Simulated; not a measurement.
Results of a calculation; reference values are marked as such.
Lr+, configuration [Rn] 5f14 7s2 (the NIST ground configuration). Code: a radial shooting solver on a logarithmic mesh with Libxc functionals. Model: Dirac Kohn-Sham, revPBE, spin-unpolarised, spherical densities, point nucleus.

Normalised radial functions P(r) = r R(r) (large component), r in bohr:

```
   r/bohr * 6p1/2, o 5f7/2 (the largest magnitude, 1.06, reaches the edge; | marks zero, & curves that meet)
0.0006673                             &
 0.000919                             o*
 0.001255                             o*
 0.001729                             o*
 0.002362                             o*
 0.003253                             o *
 0.004444                             o *
  0.00612                             o  *
  0.00836                             o   *
  0.01151                             o   *
  0.01573                             o    *
  0.02166                             o    *
  0.02959                             o   *
  0.04043                             |&
  0.05567                         *   | o
  0.07606                      *      |   o
   0.1047                        *    |       o
   0.1431                             |  *        o
   0.1971                             |         *    o
   0.2692                             |   *     o
   0.3707                   *       o |
   0.5065           o    *            |
   0.6975  o                          |    *
   0.9529   o                         |                      *
    1.312           o                 |                        *
    1.793                   o         |               *
    2.449                        o    |     *
    3.373                           o |*
    4.608                             &
    6.345                             &
    8.669                             &
```

6p1/2: eigenvalue -52.182 eV, 4 radial nodes at r = 0.0426, 0.128, 0.294, 0.648 bohr, <r> = 1.30 bohr, 90 % of the charge inside 1.88 bohr. 5f7/2: eigenvalue -18.190 eV, 1 radial node at r = 0.353 bohr, <r> = 1.01 bohr, 90 % of the charge inside 1.61 bohr.

Timing: the run behind this took 0.26 s (wall time) on one thread of Arm Neoverse V2. The host was shared with other jobs, which can slow a run.
